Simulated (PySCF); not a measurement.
The dipole of `CC(=O)N[Si@@H]1NC[Si@H](O)N1` from its density and from atomic charges.

Coordinates (GFN2-xTB, Å) and charges (e) from the PBE0/pcSseg-1 density (PySCF):

| atom | x | y | z | Mulliken | IAO | Hirshfeld | ESP-fitted |
| --- | --- | --- | --- | --- | --- | --- | --- |
| C1 | 3.825 | 0.129 | 0.117 | -0.2403 | -0.4773 | -0.1207 | -0.5809 |
| C2 | 2.416 | -0.383 | 0.272 | +0.3515 | +0.4505 | +0.1845 | +0.7986 |
| O3 | 2.123 | -1.566 | 0.305 | -0.4690 | -0.5026 | -0.2635 | -0.5769 |
| N4 | 1.433 | 0.518 | 0.383 | -0.6015 | -0.6212 | -0.2055 | -0.7477 |
| Si5 | -0.110 | -0.278 | 0.632 | +1.0768 | +1.2368 | +0.4143 | +0.7068 |
| N6 | -0.686 | -1.064 | -0.763 | -0.6602 | -0.6842 | -0.2512 | -0.5879 |
| C7 | -2.108 | -0.976 | -1.037 | -0.3381 | -0.4626 | -0.1216 | -0.2150 |
| Si8 | -2.804 | 0.466 | -0.005 | +1.0062 | +1.2283 | +0.4375 | +0.8115 |
| O9 | -3.563 | 1.642 | -0.833 | -0.5470 | -0.7855 | -0.3131 | -0.7204 |
| N10 | -1.310 | 0.975 | 0.674 | -0.8352 | -0.9684 | -0.3434 | -0.8397 |
| H11 | 4.517 | -0.708 | 0.092 | +0.1441 | +0.1728 | +0.0558 | +0.1696 |
| H12 | 4.075 | 0.785 | 0.948 | +0.1339 | +0.1596 | +0.0527 | +0.1550 |
| H13 | 3.911 | 0.694 | -0.809 | +0.1391 | +0.1631 | +0.0548 | +0.1554 |
| H14 | 1.630 | 1.502 | 0.345 | +0.1836 | +0.2745 | +0.1353 | +0.3791 |
| H15 | -0.051 | -0.984 | 1.913 | -0.1180 | -0.1796 | -0.0964 | -0.1146 |
| H16 | -0.236 | -1.890 | -1.124 | +0.2013 | +0.2676 | +0.1126 | +0.3474 |
| H17 | -2.613 | -1.911 | -0.772 | +0.1287 | +0.1327 | +0.0318 | +0.0819 |
| H18 | -2.259 | -0.837 | -2.112 | +0.1308 | +0.1394 | +0.0328 | +0.0929 |
| H19 | -3.834 | 0.060 | 0.942 | -0.1282 | -0.1712 | -0.0885 | -0.1393 |
| H20 | -3.098 | 2.135 | -1.505 | +0.2402 | +0.3626 | +0.1762 | +0.4447 |
| H21 | -1.269 | 1.708 | 1.357 | +0.2012 | +0.2648 | +0.1157 | +0.3794 |

Q: Form Σ q r in debye for every column and set it beside the full dipole.

A: The full density gives (1.83, 3.11, -0.72) D, 3.68 D in size; dipole vectors point from the negative to the positive end.

| scheme | μx | μy | μz | size (D) | share of the full size (%) | angle to the full dipole (°) |
| --- | --- | --- | --- | --- | --- | --- |
| Mulliken | 0.96 | 1.69 | 0.82 | 2.11 | 57 | 34 |
| IAO | 1.13 | 2.17 | 0.94 | 2.62 | 71 | 33 |
| Hirshfeld | 1.06 | 2.17 | -0.26 | 2.43 | 66 | 7 |
| ESP-fitted | 1.82 | 3.08 | -0.72 | 3.65 | 99 | 0 |

Q: Which set comes closest?

A: Length of the difference vector: ESP-fitted 0.03 D, Hirshfeld 1.30 D, IAO 2.04 D, Mulliken 2.28 D. Closest: ESP-fitted. ESP charges are fitted to the potential around the molecule, whose slowest-falling term is the dipole's. The schemes that divide the density aren't constrained to reproduce the dipole.

Q: What is left for the Hirshfeld atoms' own dipoles?

A: The Hirshfeld atoms' densities add up to the full density, so μ = Σ q r + Σ (atomic dipoles). The atomic dipoles sum to (1.83, 3.11, -0.72) − (1.06, 2.17, -0.26) = (0.77, 0.94, -0.46) D, 1.30 D in size.

Q: With the origin at the mean of the coordinates, (0.000, 0.001, -0.047) Å, which are the largest single terms, by size, of the IAO dipole along the direction of the full one?

A: Si8 -5.95, C1 -4.53, C7 +3.73, N6 +3.61, N4 -3.18 D; all 21 atoms together +2.21 D. The single terms depend on the origin, their sum doesn't.

Q: Give the size of the full dipole in other units.

A: 3.68 D = 1.449 au = 0.767 e·Å = 12.28 × 10⁻³⁰ C·m.

The structure is a single GFN2-xTB conformer in the gas phase; no vibrational or solvent corrections.

The PBE0/pcSseg-1 NMR shielding run behind this (21 atoms in its input) took 99 s of wall time on one thread of Arm Neoverse N1, with a peak memory of 1.1 GiB. The host was shared with other jobs.
